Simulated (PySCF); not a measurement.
Compound: C4H5Cl2F.
Atom-mapped SMILES: `[F:1][C@@H:2]1[CH2:3][C@H:4]1[CH:5]([Cl:6])[Cl:7]` (hydrogens: H8 on C2; H9, H10 on C3; H11 on C4; H12 on C5)

The calculation used core-valence-separated Tamm–Dancoff BHandHLYP/aug-pcX-1 (pcseg-1 on H, def2-SVPD on Cl) in PySCF, non-relativistic, gas phase, PBE0-D3(BJ)/def2-SVP geometry. No empirical shift is added; at this level the pattern usually sits a few eV under experiment.

Question: List the fluorine K-edge absorption lines.

Answer: 
```
E (eV)       f  core hole on  main final orbital
685.74  0.0312            F1              spread
686.93  0.0053            F1       LUMO+4 (45 %)
687.37  0.0003            F1       LUMO+2 (37 %)
687.62  0.0036            F1       LUMO+2 (41 %)
687.95  0.0048            F1       LUMO+3 (37 %)
688.05  0.0007            F1       LUMO+1 (71 %)
688.47  0.0029            F1       LUMO+5 (39 %)
```

The first line with a tenth or more of the strongest one's intensity is at 685.74 eV (f = 0.031), with the hole on F1 (alkyl fluorine). It is also the strongest listed.

Question: Give energies, oscillator strengths and core holes at the C K edge.

Answer: 
| E (eV) | f | core hole on | main final orbital |
| --- | --- | --- | --- |
| 286.18 | 0.0139 | C3 | LUMO (63 %) |
| 286.28 | 0.0144 | C4 | LUMO+1 (44 %) |
| 286.33 | 0.0248 | C3 | LUMO+2 (40 %) |
| 286.40 | 0.0570 | C5 | LUMO+1 (62 %) |
| 286.49 | 0.0806 | C5 | LUMO+5 (40 %) |
| 286.61 | 0.0355 | C3 | spread |
| 286.74 | 0.0267 | C4 | spread |
| 287.15 | 0.0030 | C4 | LUMO (48 %) |
| 287.20 | 0.0010 | C3 | LUMO+1 (43 %) |
| 287.44 | 0.0034 | C4 | LUMO (39 %) |
| 287.55 | 0.0474 | C2 | spread |
| 287.60 | 0.0076 | C3 | LUMO+4 (40 %) |
| 287.77 | 0.0110 | C4 | LUMO+3 (37 %) |
| 287.85 | 0.0060 | C3 | LUMO+1 (33 %) |
| 288.01 | 0.0233 | C4 | spread (2 roots, f summed) |
| 288.07 | 0.0005 | C3 | LUMO+5 (44 %) |
| 288.30 | 0.0039 | C3 | spread |
| 288.42 | 0.0167 | C2 | LUMO (54 %) |

The first line with a tenth or more of the strongest one's intensity is at 286.18 eV (f = 0.014), with the hole on C3 (three-membered-ring carbon). The strongest listed is at 286.49 eV (f = 0.081; C5).

Roots within 0.03 eV whose holes lie on the same, on equivalent or on shared atoms are summed into one line, and the highest roots are left out, as the search may have cut off their partners. Final orbitals are the ground state's empty Kohn–Sham orbitals.

Question: What is the summed oscillator strength of the listed F K lines, and their intensity-weighted mean energy?

Answer: Σf = 0.049 over 7 lines from 685.74 to 688.47 eV; the weighted mean is 686.43 eV. The strongest line holds 64 % of the sum.

Only the lowest roots of each edge were sought.

Cost: about 50 s of CPU time on one thread; the machine was shared, so the figure is rough.

Shape of the structure used: `[F:1][C@@H:2]1[CH2:3][C@H:4]1[CH:5]([Cl:6])[Cl:7]`: C3–C4–C5–Cl6 -81°.

One conformer stands for the species.
